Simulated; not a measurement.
The numbers below are computed, except where a source is named.
Task: The mean radii <r> (bohr) of the occupied orbitals of an atom or ion are listed with their occupations. Level of theory: scalar-relativistic Kohn-Sham, BLYP, spin-polarised, spherical densities, finite nucleus; Fermi nuclear charge, rms radius of each element as measured or else 0.836 A^(1/3) + 0.57 fm (a radial shooting solver on a logarithmic mesh with Libxc functionals).

| orbital | occ. | <r> |
|---|---|---|
| 1s up | 1 | 0.01138 |
| 1s down | 1 | 0.01138 |
| 2s up | 1 | 0.04630 |

Name the element and its charge. Open shells, if any, are filled with parallel spins first.

Result: Z = 103, lawrencium, charge +100: Lr100+ in [He] 2s1. The 1s radius gives Z: for a bare nucleus <r> = (2 gamma + 1)/(2Z) with gamma = sqrt(1 - (Z/c)^2), 0.01126 bohr for Z = 103, and screening makes it slightly larger (0.01138 here). The occupations add up to 3, and the charge is Z minus that.

Timing: the calculation behind this took 0.04 s of wall time on one thread (processor not recorded).
